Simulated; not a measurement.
Question: Isoelectronic series with 10 electrons, each ion in its NIST ground configuration. All-electron calculation, scalar-relativistic Kohn-Sham, BLYP, spin-polarised, spherical densities, finite nucleus; Fermi nuclear charge, rms radius of each element as measured or else 0.836 A^(1/3) + 0.57 fm. Program: a radial shooting solver on a logarithmic mesh with Libxc functionals. Total energies (hartree) and mean radii <r> (bohr):

ion,configuration,E (hartree),2p,2s
Bi73+,[Ne],-14292.7728,0.05941,0.06553
Pa81+,[Ne],-17640.5160,0.05314,0.05749
Es89+,[Ne],-21504.5224,0.04788,0.05052

Estimate the row of Bh97+ ([Ne]).

Answer: E (hartree) -25983.8886; 2p 0.04337; 2s 0.04433.

Time and hardware: 4 timed runs behind this needed 0.09 s of wall time each, on one thread (processor not recorded).
